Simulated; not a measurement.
Results of a calculation; reference values are marked as such.
All-electron atom: the nobelium ion No22+ in [Hg] (the NIST ground configuration).

Code: a radial shooting solver on a logarithmic mesh with Libxc functionals. Model: scalar-relativistic Kohn-Sham, LDA (Slater exchange, VWN5 correlation), spin-polarised, spherical densities, finite nucleus; Fermi nuclear charge, rms radius 5.9 fm (estimated from 0.836 A^(1/3) + 0.57 fm).

Energy parts (hartree):
| part | energy |
|---|---|
| total | -36359.3056 |
| kinetic | 44957.8732 |
| electron-nucleus | -92484.6044 |
| Hartree | 11698.9356 |
| exchange-correlation | -531.5100 |

Orbitals (lengths in bohr, moments of r in powers of bohr; <r^-3> diverges for s and p1/2; r(90%) holds 90 % of the orbital's charge):
1s: occ. 2; eigenvalue (hartree) -5525.964; <r> 0.01162; r(90%) 0.0218
2s: occ. 2; eigenvalue (hartree) -1092.701; <r> 0.04873; r(90%) 0.0766
2p: occ. 6; eigenvalue (hartree) -874.3592; <r> 0.04693; r(90%) 0.0770; <r^-3> 74640
3s: occ. 2; eigenvalue (hartree) -299.3738; <r> 0.1261; r(90%) 0.186
3p: occ. 6; eigenvalue (hartree) -240.1342; <r> 0.1329; r(90%) 0.199; <r^-3> 18880
3d: occ. 10; eigenvalue (hartree) -196.6943; <r> 0.1216; r(90%) 0.188; <r^-3> 1885
4s: occ. 2; eigenvalue (hartree) -94.74687; <r> 0.2699; r(90%) 0.386
4p: occ. 6; eigenvalue (hartree) -75.41370; <r> 0.2952; r(90%) 0.425; <r^-3> 5276
4d: occ. 10; eigenvalue (hartree) -58.84180; <r> 0.3044; r(90%) 0.448; <r^-3> 491.2
4f: occ. 14; eigenvalue (hartree) -42.37266; <r> 0.2919; r(90%) 0.446; <r^-3> 114.7
5s: occ. 2; eigenvalue (hartree) -36.19171; <r> 0.5339; r(90%) 0.748
5p: occ. 6; eigenvalue (hartree) -29.64169; <r> 0.5972; r(90%) 0.841; <r^-3> 1518
5d: occ. 10; eigenvalue (hartree) -23.51039; <r> 0.6591; r(90%) 0.939; <r^-3> 130.6
6s: occ. 2; eigenvalue (hartree) -18.09532; <r> 0.9662; r(90%) 1.33
6p: occ. 0; eigenvalue (hartree) -15.56631; <r> 1.075; r(90%) 1.48; <r^-3> 543.9
7s: occ. 0; eigenvalue (hartree) -10.96560; <r> 1.541; r(90%) 2.10

The highest occupied level is 6s at -492.40 eV. The density falls to 0.001 e/bohr^3 at r = 1.86 bohr. For comparison, the ionisation energy in NIST's Atomic Spectra Database is 496 eV (theoretical). In exact Kohn-Sham theory the highest level is minus the ionisation energy, but local and semilocal functionals leave it too shallow, through self-interaction and a potential that decays too fast; potentials with the right tail come closer.

Beside tabulated values, note that scalar-relativistic runs lack spin-orbit coupling.

The calculation behind this took 0.31 s (wall time) on one thread (processor not recorded).
